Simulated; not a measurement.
Minus the highest occupied eigenvalue as an estimate of the ionisation energy, La to La19+. The LB94 potential has the -1/r tail that LDA and GGA lack but no energy functional. Calculated with a radial shooting solver on a logarithmic mesh with Libxc functionals: non-relativistic Kohn-Sham, LB94 model potential, spin-polarised, spherical densities, point nucleus; open shells are filled with parallel spins first (spin-orbit coupling, left out, can overturn this in heavy ions); relativity is left out, which matters for an element this heavy.

[
 {"species": "La", "configuration": "[Xe] 5d1 6s2", "HOMO": "6s down", "-e(HOMO) (eV)": "5.960", "<r> (bohr)": "4.36", "IE, NIST (eV)": "5.577", "kind": "exp."},
 {"species": "La+", "configuration": "[Xe] 5d2", "HOMO": "5d up", "-e(HOMO) (eV)": "12.251", "<r> (bohr)": "2.72", "IE, NIST (eV)": "11.185", "kind": "exp."},
 {"species": "La2+", "configuration": "[Xe] 5d1", "HOMO": "5d up", "-e(HOMO) (eV)": "20.774", "<r> (bohr)": "2.49", "IE, NIST (eV)": "19.177", "kind": "exp."},
 {"species": "La3+", "configuration": "[Xe]", "HOMO": "5p", "-e(HOMO) (eV)": "50.846", "<r> (bohr)": "1.77", "IE, NIST (eV)": "50.0", "kind": "semi-emp."},
 {"species": "La4+", "configuration": "[Kr] 4d10 5s2 5p5", "HOMO": "5p down", "-e(HOMO) (eV)": "63.298", "<r> (bohr)": "1.72", "IE, NIST (eV)": "62", "kind": "semi-emp."},
 {"species": "La5+", "configuration": "[Kr] 4d10 5s2 5p4", "HOMO": "5p down", "-e(HOMO) (eV)": "76.406", "<r> (bohr)": "1.67", "IE, NIST (eV)": "74", "kind": "theory"},
 {"species": "La6+", "configuration": "[Kr] 4d10 5s2 5p3", "HOMO": "5p up", "-e(HOMO) (eV)": "90.655", "<r> (bohr)": "1.64", "IE, NIST (eV)": "88", "kind": "theory"},
 {"species": "La7+", "configuration": "[Kr] 4d10 5s2 5p2", "HOMO": "5p up", "-e(HOMO) (eV)": "104.65", "<r> (bohr)": "1.60", "IE, NIST (eV)": "105", "kind": "theory"},
 {"species": "La8+", "configuration": "[Kr] 4d10 5s2 5p1", "HOMO": "5p up", "-e(HOMO) (eV)": "119.20", "<r> (bohr)": "1.56", "IE, NIST (eV)": "119", "kind": "theory"},
 {"species": "La9+", "configuration": "[Kr] 4d10 5s2", "HOMO": "5s", "-e(HOMO) (eV)": "151.58", "<r> (bohr)": "1.43", "IE, NIST (eV)": "151", "kind": "semi-emp."},
 {"species": "La10+", "configuration": "[Kr] 4d10 5s1", "HOMO": "5s up", "-e(HOMO) (eV)": "168.16", "<r> (bohr)": "1.40", "IE, NIST (eV)": "168.8", "kind": "semi-emp."},
 {"species": "La11+", "configuration": "[Kr] 4d10", "HOMO": "4d", "-e(HOMO) (eV)": "278.53", "<r> (bohr)": "0.747", "IE, NIST (eV)": "275", "kind": "theory"},
 {"species": "La12+", "configuration": "[Kr] 4d9", "HOMO": "4d down", "-e(HOMO) (eV)": "307.27", "<r> (bohr)": "0.735", "IE, NIST (eV)": "303", "kind": "theory"},
 {"species": "La13+", "configuration": "[Kr] 4d8", "HOMO": "4d down", "-e(HOMO) (eV)": "336.73", "<r> (bohr)": "0.723", "IE, NIST (eV)": "332", "kind": "theory"},
 {"species": "La14+", "configuration": "[Kr] 4d7", "HOMO": "4d down", "-e(HOMO) (eV)": "366.91", "<r> (bohr)": "0.711", "IE, NIST (eV)": "364", "kind": "theory"},
 {"species": "La15+", "configuration": "[Kr] 4d6", "HOMO": "4d down", "-e(HOMO) (eV)": "397.81", "<r> (bohr)": "0.700", "IE, NIST (eV)": "393", "kind": "theory"},
 {"species": "La16+", "configuration": "[Kr] 4d5", "HOMO": "4d up", "-e(HOMO) (eV)": "433.75", "<r> (bohr)": "0.692", "IE, NIST (eV)": "431", "kind": "theory"},
 {"species": "La17+", "configuration": "[Kr] 4d4", "HOMO": "4d up", "-e(HOMO) (eV)": "466.12", "<r> (bohr)": "0.682", "IE, NIST (eV)": "464", "kind": "theory"},
 {"species": "La18+", "configuration": "[Kr] 4d3", "HOMO": "4d up", "-e(HOMO) (eV)": "499.15", "<r> (bohr)": "0.672", "IE, NIST (eV)": "498", "kind": "theory"},
 {"species": "La19+", "configuration": "[Kr] 4d2", "HOMO": "4d up", "-e(HOMO) (eV)": "532.83", "<r> (bohr)": "0.663", "IE, NIST (eV)": "533", "kind": "theory"}
]

Reference values: NIST Atomic Spectra Database (exp. = measured, semi-emp. = semi-empirical, theory = theoretical value adopted there). Relativity is left out here, which matters for elements this heavy. Open shells are spherical and high-spin; term and fine-structure splittings are not resolved.

Time and hardware: 20 timed runs behind this took 0.11 to 3.8 s of wall time each (median 0.12 s), on one thread (processor not recorded).
